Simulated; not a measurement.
Zn2+, configuration [Ne] 3s1 3p6 3d10 4s1 (not the ground configuration).

Calculated with a radial shooting solver on a logarithmic mesh with Libxc functionals: scalar-relativistic Kohn-Sham, r2SCAN, spin-polarised, spherical densities, finite nucleus; open shells are filled with parallel spins first; meta-GGA in the generalised Kohn-Sham scheme; Fermi nuclear charge, rms radius 3.9283 fm.

Energy parts (eV):
| part | energy |
|---|---|
| total | -48717.946 |
| kinetic | 49492.979 |
| electron-nucleus | -116616.908 |
| Hartree | 20326.620 |
| exchange-correlation | -1920.638 |

Orbitals (lengths in bohr, moments of r in powers of bohr; <r^-3> diverges for s and p1/2):
orbital  occ.  eigenvalue (eV)  <r^-3>   <1/r>      <r>     <r^2>
1s up       1        -9589.986       -   30.23  0.05031  0.003406
1s down     1        -9589.179       -   30.22  0.05031  0.003407
2s up       1        -1201.491       -   6.606   0.2258   0.06017
2s down     1        -1200.940       -   6.603   0.2258   0.06018
2p up       3        -1044.183   796.2   6.466   0.1981   0.04814
2p down     3        -1043.509   795.9   6.464   0.1982   0.04815
3s up       1        -164.9385       -   2.105   0.6751    0.5256
3s down     0        -162.2917       -   2.097   0.6776    0.5296
3p up       3        -117.2121   104.6   1.954   0.7039    0.5832
3p down     3        -114.8022   103.9   1.946   0.7068    0.5879
3d up       5         -40.2992   10.43   1.601   0.8209    0.8658
3d down     5         -38.3802   10.40   1.596   0.8233    0.8690
4s up       1         -26.4964       -  0.6146    2.114     5.065
4s down     0         -23.7644       -  0.6143    2.132     5.185

The highest occupied level is 4s up at -26.496 eV. The configuration is held as typed, so some empty levels lie below it. Summed over all electrons, <r^2> = 18.19 bohr^2, which gives a Langevin (diamagnetic) susceptibility term of -14.4 x 10^-6 cm^3/mol. The density falls to 0.001 e/bohr^3 at r = 3.33 bohr.

Run time: the run behind this took 0.13 s of wall time on one thread (processor not recorded).
